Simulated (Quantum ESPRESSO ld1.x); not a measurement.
Results of a calculation; reference values are marked as such.
The francium ion Fr39+, 48 electrons, occupied as [Kr] 4d9 4f2 5s1 (not the ground configuration). Level of theory: non-relativistic Kohn-Sham, PBEsol, spin-unpolarised, spherical densities, point nucleus; relativity is left out, which matters for an element this heavy (ld1.x of Quantum ESPRESSO 7.5).

Normalised radial functions P(r) = r R(r), r in bohr:

```
   r/bohr * 4s, o 4f, + 5s (the largest magnitude, 2.01, reaches the edge; | marks zero, & curves that meet)
0.0005769                             o&
0.0006556                             o&
0.0007452                             o&
0.0008469                             o+*
0.0009703                             o+*
 0.001103                             o+*
 0.001253                             o+*
 0.001425                             o &
 0.001619                             o +*
  0.00184                             o +*
 0.002091                             o +*
 0.002377                             o + *
 0.002723                             o  +*
 0.003095                             o  + *
 0.003518                             o  + *
 0.003998                             o  + *
 0.004544                             o   + *
 0.005165                             o   + *
  0.00587                             o   +  *
 0.006672                             o   +  *
 0.007643                             o   +  *
 0.008687                             o   +  *
 0.009873                             o   +  *
  0.01122                             o   +  *
  0.01275                             o   + *
   0.0145                             o  + *
  0.01648                             o  +*
  0.01872                             o &
  0.02145                             &
  0.02438                           *+o
  0.02771                         *+  o
   0.0315                       * +   o
   0.0358                    *   +    o
  0.04068                   *  +      |o
  0.04624                  *   +      |o
  0.05255                  *   +      |o
  0.06021                   *   +     | o
  0.06843                      *  +   |  o
  0.07778                           *+|   o
   0.0884                             | +* o
   0.1005                             |     +o*
   0.1142                             |       +o   *
   0.1298                             |         + o   *
   0.1475                             |        +     o*
    0.169                             |     +      *    o
   0.1921                             | +   *              o
   0.2183                         + * |                      o
   0.2481                 * +         |                        o
    0.282         *      +            |                        o
   0.3205   *            +            |                        o
   0.3643  *                 +        |                     o
    0.414    *                       +|                  o
   0.4743         *                   |        +     o
   0.5391               *             |          o    +
   0.6127                     *       |      o             +
   0.6963                         *   |   o                +
   0.7914                           * | o              +
   0.8995                            *|o          +
    1.022                             &      +
    1.162                             &  +
    1.331                             &+
    1.513                             &
     1.72                             &
    1.954                             &
```

4s: eigenvalue -2307.9 eV, 3 radial nodes at r = 0.0221, 0.0828, 0.211 bohr, <r> = 0.367 bohr, 90 % of the charge inside 0.518 bohr. 4f: eigenvalue -1721.1 eV, 0 radial nodes, <r> = 0.325 bohr, 90 % of the charge inside 0.485 bohr. 5s: eigenvalue -1272.8 eV, 4 radial nodes at r = 0.0220, 0.0815, 0.199, 0.420 bohr, <r> = 0.642 bohr, 90 % of the charge inside 0.888 bohr.

Time and hardware: the run behind this needed 1.4 s of wall time on one thread (processor not recorded).
